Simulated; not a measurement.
Values are calculated unless marked as measured or tabulated.
The dysprosium ion Dy+, configuration [Xe] 4f10 6s1.

Level of theory: Dirac Kohn-Sham, PBE, spin-unpolarised, spherical densities, point nucleus; open shells fill j = l - 1/2 first (a radial shooting solver on a logarithmic mesh with Libxc functionals).

Energy parts (hartree):
| part | energy |
|---|---|
| total | -12168.0549 |
| kinetic | 13350.0771 |
| electron-nucleus | -29992.1072 |
| Hartree | 4738.2969 |
| exchange-correlation | -264.3217 |

Orbitals (lengths in bohr, moments of r in powers of bohr; <r^-3> diverges for s and p1/2):
| orbital | occ. | eigenvalue (hartree) | <r^2> | <r> | <r^4> | <r^-3> |
|---|---|---|---|---|---|---|
| 1s1/2 | 2 | -1970.092 | 0.0006093 | 0.02111 | 9.913e-07 | - |
| 2s1/2 | 2 | -328.0719 | 0.009459 | 0.08921 | 0.0001552 | - |
| 2p1/2 | 2 | -311.9964 | 0.006846 | 0.07438 | 0.00009556 | - |
| 2p3/2 | 4 | -282.5870 | 0.008073 | 0.08143 | 0.0001279 | 11000 |
| 3s1/2 | 2 | -73.19717 | 0.06275 | 0.2341 | 0.005957 | - |
| 3p1/2 | 2 | -66.19157 | 0.05827 | 0.2238 | 0.005381 | - |
| 3p3/2 | 4 | -60.08400 | 0.06522 | 0.2371 | 0.006689 | 2367 |
| 3d3/2 | 4 | -48.05673 | 0.05171 | 0.2096 | 0.004770 | 400.3 |
| 3d5/2 | 6 | -46.72318 | 0.05364 | 0.2138 | 0.005101 | 353.0 |
| 4s1/2 | 2 | -14.66198 | 0.3172 | 0.5299 | 0.1466 | - |
| 4p1/2 | 2 | -11.89963 | 0.3327 | 0.5405 | 0.1659 | - |
| 4p3/2 | 4 | -10.53543 | 0.3712 | 0.5710 | 0.2066 | 529.3 |
| 4d3/2 | 4 | -5.99078 | 0.4234 | 0.6037 | 0.2934 | 76.21 |
| 4d5/2 | 6 | -5.74385 | 0.4388 | 0.6146 | 0.3153 | 66.12 |
| 4f5/2 | 6 | -0.36401 | 1.034 | 0.8665 | 3.809 | 9.194 |
| 4f7/2 | 4 | -0.33183 | 1.095 | 0.8870 | 4.460 | 8.779 |
| 5s1/2 | 2 | -2.03167 | 1.911 | 1.302 | 5.473 | - |
| 5p1/2 | 2 | -1.29053 | 2.465 | 1.471 | 9.583 | - |
| 5p3/2 | 4 | -1.11839 | 2.836 | 1.577 | 12.77 | 65.39 |
| 6s1/2 | 1 | -0.32487 | 15.58 | 3.719 | 367.2 | - |

The highest occupied level is 6s1/2 at -8.840 eV. For comparison, the ionisation energy in NIST's Atomic Spectra Database is 11.65 eV (semi-empirical). In exact Kohn-Sham theory the highest level is minus the ionisation energy, but local and semilocal functionals leave it too shallow, through self-interaction and a potential that decays too fast; potentials with the right tail come closer. Summed over all electrons, <r^2> = 54.47 bohr^2, which gives a Langevin (diamagnetic) susceptibility term of -43.1 x 10^-6 cm^3/mol. The density falls to 0.001 e/bohr^3 at r = 4.43 bohr.

Beside tabulated values, note that spin-unpolarised runs miss the spin-polarisation part of the exchange energy of open shells.

Time and hardware: the run behind this took 0.22 s of wall time on one thread (processor not recorded).
